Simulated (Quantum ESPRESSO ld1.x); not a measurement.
Results of a calculation; reference values are marked as such.
All-electron atom: Cf+ in [Rn] 5f9.5 7s1 7p0.5 (fractional occupations, a model configuration). Level of theory: Dirac Kohn-Sham, revPBE, spin-unpolarised, spherical densities, point nucleus; open shells fill j = l - 1/2 first (ld1.x of Quantum ESPRESSO 7.5).

Unscreened Slater integrals over Kohn-Sham orbitals (hartree). Large and small components are both included. Empty in this configuration: 7p3/2.

| integral | value |
|---|---|
| F0(7p3/2,7p3/2) | 0.17978 |
| F2(7p3/2,7p3/2) | 0.098699 |
| F0(7p3/2,7p1/2) | 0.19205 |
| G2(7p3/2,7p1/2) | 0.098550 |
| F0(7p3/2,7s1/2) | 0.20591 |
| G1(7p3/2,7s1/2) | 0.10205 |
| F0(7p3/2,5f7/2) | 0.23264 |
| F2(7p3/2,5f7/2) | 0.034369 |
| G2(7p3/2,5f7/2) | 0.0090074 |
| G4(7p3/2,5f7/2) | 0.0079604 |
| F0(7p3/2,5f5/2) | 0.23307 |
| F2(7p3/2,5f5/2) | 0.033099 |
| G2(7p3/2,5f5/2) | 0.0085685 |
| G4(7p3/2,5f5/2) | 0.0075773 |
| F0(7p1/2,7p1/2) | 0.20873 |
| F0(7p1/2,7s1/2) | 0.22885 |
| G1(7p1/2,7s1/2) | 0.14708 |
| F0(7p1/2,5f7/2) | 0.26765 |
| G4(7p1/2,5f7/2) | 0.010778 |
| F0(7p1/2,5f5/2) | 0.26822 |
| G2(7p1/2,5f5/2) | 0.011454 |
| F0(7s1/2,7s1/2) | 0.25905 |
| F0(7s1/2,5f7/2) | 0.32713 |
| G3(7s1/2,5f7/2) | 0.019734 |
| F0(7s1/2,5f5/2) | 0.32810 |
| G3(7s1/2,5f5/2) | 0.018289 |
| F0(5f7/2,5f7/2) | 0.77175 |
| F2(5f7/2,5f7/2) | 0.37718 |
| F4(5f7/2,5f7/2) | 0.24448 |
| F6(5f7/2,5f7/2) | 0.17889 |
| F0(5f7/2,5f5/2) | 0.78436 |
| F2(5f7/2,5f5/2) | 0.38396 |
| F4(5f7/2,5f5/2) | 0.24911 |
| G2(5f7/2,5f5/2) | 0.38337 |
| G4(5f7/2,5f5/2) | 0.24881 |
| G6(5f7/2,5f5/2) | 0.18217 |
| F0(5f5/2,5f5/2) | 0.79752 |
| F2(5f5/2,5f5/2) | 0.39139 |
| F4(5f5/2,5f5/2) | 0.25427 |

Cost: the run behind this took 2 s on one thread (processor not recorded).
